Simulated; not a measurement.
Initial-state core-level shifts of the hassium ion Hs+ when its valence configuration changes from [Rn] 5f14 6d5 7s2. Calculated with a radial shooting solver on a logarithmic mesh with Libxc functionals: scalar-relativistic Kohn-Sham, PBE, spin-unpolarised, spherical densities, finite nucleus; Fermi nuclear charge, rms radius 5.97 fm (estimated from 0.836 A^(1/3) + 0.57 fm). Shifts are changes of the shell-averaged eigenvalues in eV (positive: less bound); the change of the density at the nucleus, which sets a Mossbauer isomer shift, is in e/bohr^3, on a base of 2.821e+07.

\begin{tabular}{lrrrrr}
valence & 2s & 3s & 3d & 4p & density at nucleus \\ \hline
5f14 6d5 7p2 & -4.022 & -4.030 & -4.026 & -4.040 & -2280 \\
5f13 6d5 7s2 7p1 & -12.292 & -12.923 & -12.915 & -12.637 & +851 \\
5f14 6d7 & +3.549 & +3.506 & +3.520 & +3.478 & -2322 \\
5f14 6d4.5 7s2 7p0.5 & -2.026 & -2.014 & -2.017 & -2.007 & +117 \\
5f14 6d5 7s1 7p1 & -2.058 & -2.062 & -2.061 & -2.067 & -1090 \\
5f13.5 6d5.5 7s2 & -4.021 & -4.344 & -4.337 & -4.217 & +300 \\
5f13 6d5 7s1 7p2 & -14.290 & -14.925 & -14.916 & -14.644 & -403 \\
5f12 6d7 7s1 7p1 & -18.445 & -19.817 & -19.785 & -19.245 & +15 \\
5f12 6d7 7s2 & -16.346 & -17.712 & -17.681 & -17.133 & +1216 \\
\end{tabular}

Time and hardware: 10 timed runs behind this took 0.2 to 0.22 s of wall time each (median 0.21 s), on one thread (processor not recorded).
